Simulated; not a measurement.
Reactions of C4H6FN (`C=C=C(F)CN`).

Calculated with an electronic-structure code (gas phase, PBE0-D4/def2-TZVP geometries, no zero-point term in ΔE). CBS: MP2 limit from def2 TZ/QZ plus the TZ coupled-cluster correction, frozen cores. This one scheme is used for every species, atoms too. Open shells (•) are unrestricted, without spin–orbit coupling. Spin–orbit coupling would lower the free atoms: a little for C, F. def2 core potentials past Kr. Bonds to In are less sure, by a few kJ/mol each and by 10 to 20 or more in all where they break to atoms, as the def2 sets lack core-valence functions. One conformer a species, not always the lowest.

```tsv
reaction	HF/CBS(def2) (kcal/mol)
`C=C=C(F)CN` + H₂ → `C=C=C(C)F` + NH₃	-27.8
`C=C=C(F)CN` + `NBO` → `NCB(N)O` + `C=C=CF`	-3.5
`C=C=C(F)CN` + H₂ → `C=C=CF` + CH₃NH₂	-14.2
`C=C=C(F)CN` → 4 C• + F• + 6 H• + N•	825.5
`C=C=C(F)CN` + H₂O → `C=C=C(O)F` + CH₃NH₂	6.9
`C=C=C(F)CN` + `[OH][InH2]` → `NC[O][InH2]` + `C=C=CF`	7.5
`C=C=C(F)CN` → `CNC#CCF`	1.3
`C=C=C(F)CN` + CH₄ → `C=C=C(F)CC` + NH₃	-7.2
`C=C=C(F)CN` → `C=C=C(N)F` + `[CH2]` (triplet)	65.1
```

Q: Give the CCSD(T)/CBS values in the same order. (Estimate.)

A: Computed: -25.0, -5.6, -8.9, 1168.1, 11.1, 9.1, 5.2, -8.9, 100.0 kcal/mol.

Largest T1 diagnostic: 0.017, for `[OH][InH2]`.

Wall-clock times of runs on species here (2 to 13 atoms): PBE0-D4/def2-TZVP relaxation (17 runs), 0.15 to 84 s each on 2 to 4 threads; PBE0-D4/def2-TZVP vibrational analysis (12 runs), 0.15 s to 2.9 min each on 2 threads. They ran on various AMD EPYC and Arm Neoverse processors (where recorded). Some hosts were shared, so the times are rough. The program was a development build.
